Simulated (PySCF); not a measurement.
Isomers of C8H19P, from PBE0-D3(BJ)/def2-SVP geometry optimisation, gas phase (PySCF). One conformer each, no zero-point energy, no frequencies.

Question: Which is lower in electronic energy at this level?
A. `[CH2:1]=[P@@:2]([CH3:3])([CH2:4][CH3:5])[CH2:6][CH:7]([CH3:8])[CH3:9]` with C1–P2–C4–C5 179°, C1–P2–C6–C7 49°, P2–C6–C7–C8 -78°: A = 1776, B = 849.2, C = 737.5 MHz, dipole 3.06 D
B. `[CH3:1][CH2:2][CH2:3][CH2:4][P:5]([CH3:6])[CH2:7][CH2:8][CH3:9]` with C1–C2–C3–C4 180°, C2–C3–C4–P5 66°, C3–C4–P5–C6 180°, C4–P5–C7–C8 178°, P5–C7–C8–C9 178°: A = 1803, B = 610.5, C = 503.0 MHz, dipole 1.13 D

Answer: B. That is `CCCCP(C)CCC`, 32.2 kcal/mol below the other.

```tsv
SMILES	mapped SMILES	E (Eh)	relative (kcal/mol)	relative (kJ/mol)	dipole (D)
CCCCP(C)CCC	[CH3:1][CH2:2][CH2:3][CH2:4][P:5]([CH3:6])[CH2:7][CH2:8][CH3:9]	-656.82763	0.0	0.0	1.13
C=[P@@](C)(CC)CC(C)C	[CH2:1]=[P@@:2]([CH3:3])([CH2:4][CH3:5])[CH2:6][CH:7]([CH3:8])[CH3:9]	-656.77630	32.2	134.8	3.06
```

Of two timed runs behind this (PBE0-D3(BJ)/def2-SVP geometry optimisation; inputs of 28 atoms), the shorter took 81 s of wall time and the longer 4.2 min, on one thread of Arm Neoverse V2 or Intel Xeon 6975P-C. The hosts were shared with other jobs, which can slow a run.
